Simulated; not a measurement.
S II, 15 electrons, occupied as [Ne] 3s2 3p3.

All-electron calculation, Dirac Kohn-Sham, HCTH/407, spin-unpolarised, spherical densities, finite nucleus; open shells fill j = l - 1/2 first; Fermi nuclear charge, rms radius 3.2611 fm. Program: a radial shooting solver on a logarithmic mesh with Libxc functionals.

Energy parts (Ry):
| part | energy |
|---|---|
| total | -797.64845 |
| kinetic | 800.85543 |
| electron-nucleus | -1890.12474 |
| Hartree | 342.40622 |
| exchange-correlation | -50.78536 |

Orbitals (lengths in bohr, moments of r in powers of bohr; r(90%) holds 90 % of the orbital's charge):
orbital  occ.  eigenvalue (Ry)  r(90%)  small-component weight
1s1/2       2        -177.5925   0.173                3.23e-03
2s1/2       2        -16.52870   0.748                4.95e-04
2p1/2       2        -12.54865   0.731                4.73e-04
2p3/2       4        -12.45542   0.734                4.70e-04
3s1/2       2         -2.04866    2.45                7.71e-05
3p1/2       2         -1.25579    2.92                5.95e-05
3p3/2       1         -1.24861    2.93                5.92e-05

The highest occupied level is 3p3/2 at -16.988 eV. The density falls to 0.001 e/bohr^3 at r = 3.71 bohr.

Time and hardware: the run behind this took 0.08 s of wall time on one thread (processor not recorded).
